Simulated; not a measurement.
Q: Species: Md44+. Configuration: [Kr] 4d10 4f11. All-electron calculation, Dirac Kohn-Sham, BLYP, spin-unpolarised, spherical densities, finite nucleus; open shells fill j = l - 1/2 first; Fermi nuclear charge, rms radius 5.89 fm (estimated from 0.836 A^(1/3) + 0.57 fm). Program: a radial shooting solver on a logarithmic mesh with Libxc functionals.

Spin-orbit splittings of the eigenvalues, e(l+1/2) - e(l-1/2), with zeta = 2 splitting/(2l+1) and mean radii in bohr:

shell  occ.  splitting (eV)  zeta (eV)  <r> j=l-1/2  <r> j=l+1/2
2p        6            6166       4111      0.03875      0.05028
3p        6            1465      976.6       0.1184       0.1388
3d       10           280.2      112.1       0.1189       0.1248
4p        6               ?          ?       0.2647       0.3000
4d       10           77.66      31.06       0.2905       0.3001
4f       11           23.01      6.575       0.2763       0.2806

Estimate the 4p splitting.

A: 423.8 eV (zeta = 282.5 eV).

The run behind this took 0.11 s on one thread (processor not recorded).
